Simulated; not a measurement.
# Molecular dynamics of CH3OSe, charge +1

Input file:

```yaml
crystal:
  periodic: [false, false, false]
  atoms:
    - { symbol: O, position_ang: [-0.294457, 0.402888, -0.868743] }
    - { symbol: C, position_ang: [0.136652, 0.250546, 0.553904] }
    - { symbol: Se, position_ang: [1.737392, 0.439995, 1.182877] }
    - { symbol: H, position_ang: [-1.077916, -0.023019, -1.128035] }
    - { symbol: H, position_ang: [0.433941, 0.298653, -1.52355] }
    - { symbol: H, position_ang: [-0.721722, -0.005475, 1.108509] }
total_charge: 1
magnetization:
  spin_polarized: true
basis:
  gaussian: { orbitals: def2-SVP }
hamiltonian:
  xc: hf
md:
  timestep: 0.5
  n_steps: 150
  ensemble: nvt_langevin
  temperature: 1500.0
  initial_velocities: maxwell_boltzmann
  seed: 668195
  friction: 1.0
```

Command:

```bash
$ dft run input.yaml --threads 1 --pin off --max-ram 2048MiB --backend cpu --events-out ev --progress --plain --runs-dir out
```

It goes on from the last frame of an earlier run, with new velocities.

Output, in part (one step line in 6, the closing report, with atoms numbered from 0):

```
md step     0: t =     0.00 fs  T =  1250.0 K  F+E_penalty+E_count = -68398.24363717 eV  E_kin = 0.969450 eV  (164 SCF iters)
md step     6: t =     3.00 fs  T =  2035.3 K  F+E_penalty+E_count = -68398.05053211 eV  E_kin = 1.578510 eV  (36 SCF iters)
md step    12: t =     6.00 fs  T =   995.4 K  F+E_penalty+E_count = -68398.15457067 eV  E_kin = 0.771975 eV  (34 SCF iters)
md step    18: t =     9.00 fs  T =  1405.9 K  F+E_penalty+E_count = -68398.06092590 eV  E_kin = 1.090324 eV  (36 SCF iters)
md step    24: t =    12.00 fs  T =  1107.0 K  F+E_penalty+E_count = -68397.66510952 eV  E_kin = 0.858561 eV  (37 SCF iters)
md step    30: t =    15.00 fs  T =  1511.4 K  F+E_penalty+E_count = -68397.78539175 eV  E_kin = 1.172218 eV  (70 SCF iters)
md step    36: t =    18.00 fs  T =  2948.2 K  F+E_penalty+E_count = -68398.11432923 eV  E_kin = 2.286505 eV  (42 SCF iters)
md step    42: t =    21.00 fs  T =  2032.0 K  F+E_penalty+E_count = -68398.09902837 eV  E_kin = 1.575941 eV  (38 SCF iters)
md step    48: t =    24.00 fs  T =   787.5 K  F+E_penalty+E_count = -68397.94771311 eV  E_kin = 0.610743 eV  (38 SCF iters)
md step    54: t =    27.00 fs  T =  1323.9 K  F+E_penalty+E_count = -68397.80263583 eV  E_kin = 1.026794 eV  (36 SCF iters)
md step    60: t =    30.00 fs  T =  2121.2 K  F+E_penalty+E_count = -68397.57260246 eV  E_kin = 1.645085 eV  (39 SCF iters)
md step    66: t =    33.00 fs  T =  1922.5 K  F+E_penalty+E_count = -68397.76948795 eV  E_kin = 1.491001 eV  (37 SCF iters)
md step    72: t =    36.00 fs  T =  1419.0 K  F+E_penalty+E_count = -68397.67116027 eV  E_kin = 1.100511 eV  (37 SCF iters)
md step    78: t =    39.00 fs  T =  1865.1 K  F+E_penalty+E_count = -68397.66172914 eV  E_kin = 1.446510 eV  (35 SCF iters)
md step    84: t =    42.00 fs  T =  1849.3 K  F+E_penalty+E_count = -68397.34292891 eV  E_kin = 1.434248 eV  (54 SCF iters)
md step    90: t =    45.00 fs  T =   664.3 K  F+E_penalty+E_count = -68397.80062499 eV  E_kin = 0.515213 eV  (35 SCF iters)
md step    96: t =    48.00 fs  T =   756.6 K  F+E_penalty+E_count = -68398.01307670 eV  E_kin = 0.586765 eV  (37 SCF iters)
md step   102: t =    51.00 fs  T =  1578.4 K  F+E_penalty+E_count = -68398.03321537 eV  E_kin = 1.224125 eV  (68 SCF iters)
md step   108: t =    54.00 fs  T =  1638.9 K  F+E_penalty+E_count = -68397.66070263 eV  E_kin = 1.271066 eV  (36 SCF iters)
md step   114: t =    57.00 fs  T =  2994.3 K  F+E_penalty+E_count = -68397.80576198 eV  E_kin = 2.322244 eV  (42 SCF iters)
md step   120: t =    60.00 fs  T =  1586.3 K  F+E_penalty+E_count = -68397.84353441 eV  E_kin = 1.230253 eV  (38 SCF iters)
md step   126: t =    63.00 fs  T =   856.6 K  F+E_penalty+E_count = -68398.01768591 eV  E_kin = 0.664352 eV  (37 SCF iters)
md step   132: t =    66.00 fs  T =  1568.9 K  F+E_penalty+E_count = -68397.71738319 eV  E_kin = 1.216752 eV  (36 SCF iters)
md step   138: t =    69.00 fs  T =  2270.2 K  F+E_penalty+E_count = -68398.04163195 eV  E_kin = 1.760663 eV  (35 SCF iters)
md step   144: t =    72.00 fs  T =  3056.1 K  F+E_penalty+E_count = -68397.95422757 eV  E_kin = 2.370184 eV  (36 SCF iters)
md step   150: t =    75.00 fs  T =  1261.1 K  F+E_penalty+E_count = -68397.73229044 eV  E_kin = 0.978085 eV  (130 SCF iters)
Total energy: -68397.73229044 eV, -2513.5703000255 hartree
Atom 0 at    -0.087915     0.140321    -0.864422 Å, force     2.767473     1.110547     1.313057 eV/Å
Atom 1 at     0.168273     0.187305     0.609657 Å, force    -4.195664    -2.393393    -1.214696 eV/Å
Atom 2 at     1.733173     0.426288     1.199896 Å, force     1.768549     0.515125     1.052643 eV/Å
Atom 3 at    -0.927107    -0.118400    -1.065542 Å, force    -3.507778    -0.998810    -1.557321 eV/Å
Atom 4 at     0.497726     0.354948    -1.568845 Å, force     0.883074     0.368952    -0.873465 eV/Å
Atom 5 at    -0.842618    -0.333008     0.836603 Å, force     2.284345     1.397579     1.279783 eV/Å
Dipole moment:    -0.994831    -0.224582    -1.105600 e Å
```

All steps were run. A run of 0.075 ps of so small a system gives no equilibrium averages. The friction is so strong that the motion is overdamped, so the time scale means little. Limits of this set-up: the dipole of an ion depends on the origin.

The same pairs are bonded in the first frame and the last. Pairs count as bonded within 1.25 times the sum of covalent radii (0.12 Å more for H–H).

Last frame:

```xyz
6
Properties=species:S:1:pos:R:3
O -0.088 0.140 -0.864
C 0.168 0.187 0.610
Se 1.733 0.426 1.200
H -0.927 -0.118 -1.065
H 0.498 0.355 -1.569
H -0.843 -0.333 0.837
```

Time of the run: 12 min on 1 CPU thread of a shared host.
